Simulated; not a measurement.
Reactions of BGeH₉Si₂, SMILES `[SiH3][SiH2][BH][GeH3]`.

Isolated molecules relaxed with PBE0-D4/def2-TZVP; ΔE leaves out vibrations. CCSD(T)/CBS is the MP2 limit (def2-TZVPP, def2-QZVPP) plus CCSD(T) − MP2 in def2-TZVPP, frozen cores. This one scheme is used for every species. Functionals use def2-TZVPP. For Br, Ge outer-core shells are correlated without core-valence functions, which leaves a few kJ/mol of doubt a bond. Scalar relativity is left out up to krypton. Each species was taken in one conformer, which may not be the lowest.

```
                                                                                     reaction  PBE-D4 (kcal/mol)
     `[SiH3][SiH2][BH][GeH3]` + `[SiH3]N[SiH3]` → `[SiH3][N]([SiH3])[GeH3]` + `B[SiH2][SiH3]`                1.1
                               `[SiH3][SiH2][BH][GeH3]` + H–F → `B[SiH2][SiH3]` + `[F][GeH3]`               -9.0
                `[SiH3][SiH2][BH][GeH3]` + `BC(=C)CC` → `BC(=C)[SiH2][SiH3]` + `CC[BH][GeH3]`               -6.1
                                     `[SiH3][SiH2][BH][GeH3]` + NH₃ → `NB[SiH2][SiH3]` + GeH₄              -34.4
           `[SiH3][SiH2][BH][GeH3]` + `F[Si](F)(F)S` → `[SiH3][SiH2]BS` + `F[Si](F)(F)[GeH3]`              -16.2
                `[SiH3][SiH2][BH][GeH3]` + `[SH][GeH3]` → `[GeH3][S][GeH3]` + `B[SiH2][SiH3]`               -9.2
                  `[SiH3][SiH2][BH][GeH3]` + `C=C(N)N` → `N[BH][GeH3]` + `C=C(N)[SiH2][SiH3]`              -39.8
        `[SiH3][SiH2][BH][GeH3]` + `FC([SiH3])Br` → `F[CH]([GeH3])Br` + `[SiH3]B[SiH2][SiH3]`                3.8
`[SiH3][SiH2][BH][GeH3]` + `[SH][GeH]([Cl])[Cl]` → `[Cl][GeH]([Cl])[GeH3]` + `[SiH3][SiH2]BS`              -23.9
                  `[SiH3][SiH2][BH][GeH3]` + `CSB(C)O` → `CS[BH][GeH3]` + `CB(O)[SiH2][SiH3]`               -8.2
```

Give the CCSD(T)/CBS values in the same order. (An estimate is asked.)

Computed: -2.4, -10.0, -8.1, -33.9, -13.6, -11.0, -42.6, 5.0, -22.4, -7.0 kcal/mol.

Largest T1 diagnostic: 0.016, for `[SiH3][SiH2]BS`.

Wall-clock times of runs on species here (2 to 14 atoms): PBE-D4/def2-TZVPP single point (28 runs), 0.2 to 4.2 s each on 2 to 4 threads; CCSD(T)/def2-QZVPP single point (5 runs), 0.75 to 33 s each on 2 threads, plus one NVIDIA H100 GPU for 2 of the runs; PBE0-D4/def2-TZVP relaxation (28 runs), 0.76 s to 2.6 min each on 2 to 4 threads, plus one NVIDIA H100 GPU for one of the runs; CCSD(T)/def2-TZVPP single point (28 runs), 0.25 s to 17 min each on 2 to 4 threads, plus one NVIDIA H100 GPU for 2 of the runs. They ran on various AMD EPYC, Arm Neoverse and Intel Xeon processors (where recorded). Some hosts and some GPUs were shared, and the program was a development build.
